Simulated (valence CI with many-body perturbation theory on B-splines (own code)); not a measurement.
## Lv LI: electric-dipole lines

Level of theory: configuration interaction combined with many-body perturbation theory (CI+MBPT): six valence electrons over a frozen Dirac-Fock core [Kr] 4d10 4f14, radial functions for each j: 9 s, 9 p, 8 d, 6 f, 3 g, 1 h, with the one-electron correlation potential Σ1 (screened to all orders), the two-electron term Σ2, the three-electron term Σ3, Breit, model QED; selected single and double excitations, second order for the rest, scaled by the run's own slope (own B-spline code, finite nucleus).

No measured spectrum was set against this ion. As an estimate, large intervals hold to a few tenths of a per cent, small ones and those within an open d or f shell to about a per cent. The list stops below the first excitations out of the core. The start configuration was taken from a lighter ion of the sequence.

Lines 1 to 26 of 26 in falling wavelength, among levels below 29.448 Ry, chosen from the strongest by gf and those to the six lowest levels. Wavelengths and rates use the calculated energies. Electric multipoles are in the length gauge with retardation, E1 and E2 with the static RPA response of the core. Weak lines are less certain than strong ones. Lines between different terms over intervals too small for the method are left out, as are lines whose strength nearly cancels. The highest levels of a list are the least certain.

Levels are named by their leading jj configuration (3d3/2^4 stands for four electrons in 3d with j = 3/2), which in mixed levels can hold well under half, so a name can repeat and another be missing.

| λ vac (nm) | Upper | Lower | A (s⁻¹) | S (a.u.) |
| --- | --- | --- | --- | --- |
| 14.78 | (5s^2 5p1/2 5p3/2^3) J=1 | (5s^2 5p1/2^2 5p3/2 5d5/2) J=1 | 2.14e+05 | 1.03e-06 |
| 14.19 | (5s^2 5p1/2 5p3/2^3) J=2 | (5s^2 5p1/2^2 5p3/2 5d5/2) J=1 | 1.66e+06 | 1.17e-05 |
| 13.65 | (5s^2 5p1/2 5p3/2^3) J=2 | (5s^2 5p1/2^2 5p3/2 5d5/2) J=3 | 4.34e+05 | 2.72e-06 |
| 12.85 | (5s^2 5p1/2 5p3/2^3) J=1 | (5s^2 5p1/2^2 5p3/2 5d5/2) J=2 | 3.50e+06 | 1.10e-05 |
| 12.40 | (5s^2 5p1/2 5p3/2^3) J=2 | (5s^2 5p1/2^2 5p3/2 5d5/2) J=2 | 6.93e+06 | 3.26e-05 |
| 11.07 | (5s^2 5p1/2^2 5d3/2^2) J=2 | (5s^2 5p1/2^2 5p3/2 5d5/2) J=1 | 1.35e+08 | 4.52e-04 |
| 10.74 | (5s^2 5p1/2^2 5d3/2^2) J=2 | (5s^2 5p1/2^2 5p3/2 5d5/2) J=3 | 8.17e+07 | 2.49e-04 |
| 10.30 | (5s^2 5p1/2^2 5d3/2^2) J=0 | (5s^2 5p1/2^2 5p3/2 5d5/2) J=1 | 6.22e+07 | 3.36e-05 |
| 9.947 | (5s^2 5p1/2^2 5d3/2^2) J=2 | (5s^2 5p1/2^2 5p3/2 5d5/2) J=2 | 1.01e+07 | 2.45e-05 |
| 8.110 | (5s^2 5p1/2 5p3/2^3) J=1 | (5s^2 5p1/2^2 5p3/2 5d3/2) J=1 | 2.85e+06 | 2.25e-06 |
| 8.048 | (5s^2 5p1/2 5p3/2^3) J=1 | (5s^2 5p1/2^2 5p3/2 5d3/2) J=0 | 1.12e+06 | 8.66e-07 |
| 7.939 | (5s^2 5p1/2 5p3/2^3) J=2 | (5s^2 5p1/2^2 5p3/2 5d3/2) J=3 | 9.82e+06 | 1.21e-05 |
| 7.922 | (5s^2 5p1/2 5p3/2^3) J=1 | (5s^2 5p1/2^2 5p3/2 5d3/2) J=2 | 5.54e+06 | 4.07e-06 |
| 7.747 | (5s^2 5p1/2 5p3/2^3) J=2 | (5s^2 5p1/2^2 5p3/2 5d3/2) J=2 | 1.04e+07 | 1.19e-05 |
| 7.002 | (5s^2 5p1/2^2 5p3/2 5d3/2) J=1 | (5s^2 5p1/2^2 5p3/2^2) J=0 | 2.96e+10 | 1.50e-02 |
| 6.857 | (5s^2 5p1/2^2 5d3/2^2) J=2 | (5s^2 5p1/2^2 5p3/2 5d3/2) J=3 | 3.42e+10 | 2.72e-02 |
| 6.848 | (5s^2 5p1/2^2 5d3/2^2) J=2 | (5s^2 5p1/2^2 5p3/2 5d3/2) J=1 | 4.35e+10 | 3.45e-02 |
| 6.822 | (5s^2 5p1/2^2 5p3/2 5d3/2) J=2 | (5s^2 5p1/2^2 5p3/2^2) J=2 | 4.32e+10 | 3.38e-02 |
| 6.713 | (5s^2 5p1/2^2 5d3/2^2) J=2 | (5s^2 5p1/2^2 5p3/2 5d3/2) J=2 | 4.66e+10 | 3.48e-02 |
| 6.689 | (5s^2 5p1/2^2 5p3/2 5d3/2) J=1 | (5s^2 5p1/2^2 5p3/2^2) J=2 | 7.73e+10 | 3.43e-02 |
| 6.680 | (5s^2 5p1/2^2 5p3/2 5d3/2) J=3 | (5s^2 5p1/2^2 5p3/2^2) J=2 | 1.04e+10 | 1.07e-02 |
| 6.548 | (5s^2 5p1/2^2 5d3/2^2) J=0 | (5s^2 5p1/2^2 5p3/2 5d3/2) J=1 | 1.55e+11 | 2.15e-02 |
| 5.128 | (5s^2 5p1/2^2 5p3/2 5d5/2) J=2 | (5s^2 5p1/2^2 5p3/2^2) J=2 | 6.90e+11 | 2.30e-01 |
| 5.039 | (5s^2 5p1/2^2 5p3/2 5d5/2) J=1 | (5s^2 5p1/2^2 5p3/2^2) J=0 | 1.06e+12 | 2.02e-01 |
| 4.941 | (5s^2 5p1/2^2 5p3/2 5d5/2) J=3 | (5s^2 5p1/2^2 5p3/2^2) J=2 | 1.91e+12 | 7.95e-01 |
| 4.874 | (5s^2 5p1/2^2 5p3/2 5d5/2) J=1 | (5s^2 5p1/2^2 5p3/2^2) J=2 | 1.10e+11 | 1.89e-02 |

Run time: the run behind this needed 9.1 min of wall time on one thread of Intel Xeon at 2.3 GHz. The host was shared, so the time is rough.
